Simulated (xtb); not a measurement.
NO, charge -1, triplet, from a rough starting geometry (a state made from the parent by changing its charge; the spin is typed, not shown lowest); GFN2-xTB (xtb).

Here is a job for xtb.
```
$ xtb mol.xyz --gfn 2 --chrg -1 --uhf 2 --opt vtight --json

# file mol.xyz
2

N      0.09509327     0.01578450    -0.65922788
O     -0.07359462     0.04663798     0.63207436
```

The log (banner, timings and long lists left out):

```
   ID    Z sym.   atoms
    1    7 N      1
    2    8 O      2

           -------------------------------------------------
          |                Calculation Setup                |
           -------------------------------------------------

           -------------------------------------------------
          |                 G F N 2 - x T B                 |
           -------------------------------------------------

          ...................................................
          :                      SETUP                      :
          :.................................................:
          :  # basis functions                   8          :
          :  # atomic orbitals                   8          :
          :  # shells                            4          :
          :  # electrons                        12          :
          :  max. iterations                   250          :
          :  Hamiltonian                  GFN2-xTB          :
          :  restarted?                      false          :
          :  GBSA solvation                  false          :
          :  PC potential                    false          :
          :  electronic temp.          300.0000000     K    :
          :  accuracy                    1.0000000          :
          :  -> integral cutoff          0.2500000E+02      :
          :  -> integral neglect         0.1000000E-07      :
          :  -> SCF convergence          0.1000000E-05 Eh   :
          :  -> wf. convergence          0.1000000E-03 e    :
          :  Broyden damping             0.4000000          :
          :  net charge                         -1          :
          :  unpaired electrons                  2          :
          ...................................................

 iter      E             dE          RMSdq      gap      omega  full diag
   1     -6.9818313 -0.698183E+01  0.713E+00   12.01       0.0  T
   2     -7.0063127 -0.244814E-01  0.219E+00   12.35       1.0  T
   3     -7.0109226 -0.460992E-02  0.203E+00   12.23       1.0  T
   4     -7.0122881 -0.136543E-02  0.213E-01   12.27       1.0  T
   5     -7.0122979 -0.985535E-05  0.210E-01   12.25       1.0  T
   6     -7.0123483 -0.503427E-04  0.243E-02   12.26       2.9  T
   7     -7.0123492 -0.907924E-06  0.719E-03   12.26       9.8  T
   8     -7.0123493 -0.854870E-07  0.252E-04   12.26     280.6  T
   9     -7.0123493 -0.621370E-10  0.761E-06   12.26    9294.3  T

[...]
         :: total energy              -7.004612062002 Eh    ::
 * total energy  :    -7.0046121 Eh     change       -0.9592327E-13 Eh
 * total energy  :    -7.0046806 Eh     change       -0.6852002E-04 Eh
 * total energy  :    -7.0046825 Eh     change       -0.1956002E-05 Eh
 * total energy  :    -7.0046825 Eh     change       -0.9566445E-09 Eh
   *** GEOMETRY OPTIMIZATION CONVERGED AFTER 4 ITERATIONS ***
         :: total energy              -7.004682538995 Eh    ::
[...]
         2        2.0000           -0.2731889              -7.4338
         3        2.0000           -0.1884499              -5.1280
         4        2.0000           -0.1884499              -5.1280
         5        2.0000           -0.1397501              -3.8028
         6        1.0000            0.0005462               0.0149
         7        1.0000            0.0005462               0.0149 (HOMO)
         8                          0.4631325              12.6025 (LUMO)
      -------------------------------------------------------------
                  HL-Gap            0.4625864 Eh           12.5876 eV
             Fermi-level            0.0811187 Eh            2.2074 eV

     #   Z          covCN         q      C6AA      α(0)
     1   7 N        0.922    -0.459    31.973     8.171
     2   8 O        0.922    -0.541    24.680     6.662

 Mol. C6AA /au·bohr⁶  :        112.673097
 Mol. C8AA /au·bohr⁸  :       2385.415243
 Mol. α(0) /au        :         14.833679

Wiberg/Mayer (AO) data.
largest (>0.10) Wiberg bond orders for each atom

 ---------------------------------------------------------------------------
     #   Z sym  total        # sym  WBO       # sym  WBO       # sym  WBO
 ---------------------------------------------------------------------------
     1   7 N    1.823 --     2 O    1.823
     2   8 O    1.823 --     1 N    1.823
 ---------------------------------------------------------------------------

Topologies differ in total number of bonds
Writing topology from bond orders to xtbtopo.mol

molecular dipole:
                 x           y           z       tot (Debye)
 q only:       -0.007      -0.061      -0.074
   full:       -0.031      -0.057       0.109       0.323
molecular quadrupole (traceless):
                xx          xy          yy          xz          yz          zz
 q only:        0.710       0.006       0.741       0.285      -0.059      -1.451
  q+dip:        1.287       0.010       1.349       0.524      -0.086      -2.636
   full:        1.295       0.010       1.357       0.527      -0.086      -2.652

optimized geometry written to: xtbopt.xyz

           -------------------------------------------------
          | TOTAL ENERGY               -7.004682538995 Eh   |
          | GRADIENT NORM               0.000029132322 Eh/α |
          | HOMO-LUMO GAP              12.587615764535 eV   |
           -------------------------------------------------

normal termination of xtb
```
